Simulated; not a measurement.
Question: Name a neutral molecule of C, F, Zn and H with HOMO energy (ωB97M-V/def2-TZVPP) between -9.45 and -9.15 eV and HOMO energy (PBE/def2-TZVPP) between -6.10 and -5.80 eV (PBE0-D4/def2-TZVP geometry).

Answer: `C[CH](F)[ZnH]` (-9.29 eV, -5.84 eV); `[CH3][Zn][CH2]F` (-9.32 eV, -5.84 eV); `C/C=[C](/F)[ZnH]` (-9.23 eV, -5.86 eV); `C/C(F)=[CH]\[ZnH]` (-9.44 eV, -6.08 eV). Other molecules can fit too; these were computed, each in one conformer that needn't be the lowest.

Wall time of a run on species here: PBE0-D4/def2-TZVP vibrational analysis, 86 s. It ran on 4 threads (processor not recorded). Development build of the program.
